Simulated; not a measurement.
Values are calculated unless marked as measured or tabulated.
Md IV, 98 electrons, occupied as [Rn] 5f12 (the NIST ground configuration). Level of theory: scalar-relativistic Kohn-Sham, SOGGA, spin-polarised, spherical densities, finite nucleus; open shells are filled with parallel spins first (spin-orbit coupling, left out, can overturn this in heavy ions); Fermi nuclear charge, rms radius 5.89 fm (estimated from 0.836 A^(1/3) + 0.57 fm) (a radial shooting solver on a logarithmic mesh with Libxc functionals). Some entries of the table are withheld. Estimate them.

orbital  occ.  eigenvalue (Ry)  <r> (bohr)  <1/r> (bohr^-1)
1s down     1        -10745.14     0.01181            146.7
1s up       1        -10745.14     0.01181            146.7
2s up       1        -2086.785     0.04952            34.65
2s down     1        -2086.784     0.04952            34.65
2p up       3        -1670.278     0.04751            27.27
2p down     3        -1670.277     0.04751            27.27
3s up       1        -543.6944      0.1281            12.64
3s down     1        -543.6719      0.1281            12.64
3p up       3        -430.4762      0.1346            10.60
3p down     3        -430.4522      0.1346            10.60
3d up       5        -346.0009      0.1231            9.712
3d down     5        -345.9816      0.1231            9.712
4s up       1        -147.2580      0.2749            5.542
4s down     1        -147.2429      0.2749            5.541
4p up       3        -110.4173      0.3003            4.739
4p down     3        -110.4043      0.3003            4.739
4d up       5        -78.23462      0.3103            4.272
4d down     5        -78.21997      0.3102            4.272
4f up       7        -45.89156      0.2995            3.933
4f down     7        -45.86938      0.2995            3.933
5s up       1        -35.68623      0.5560            2.573
5s down     1        -35.61978      0.5557            2.575
5p up       3        -23.82291      0.6318            2.178
5p down     3        -23.74017      0.6314            2.180
5d up       5        -12.74213      0.7282            1.832
5d down     5        -12.64872      0.7279            1.833
6s up       1         -6.77130       1.214            1.096
6s down     1         -6.69391       1.217            1.093
6p up       3         -3.98293       1.522           0.8485
6p down     3         -3.92915       1.529           0.8435
5f up       7              (1)       1.029            1.287
5f down     5              (2)       1.036            1.282

Answer. 
(1) 5f up eigenvalue (Ry): -2.66776
(2) 5f down eigenvalue (Ry): -2.57927

The run behind this took 0.34 s on one thread of Arm Neoverse V2. The host was shared, so the time is rough.
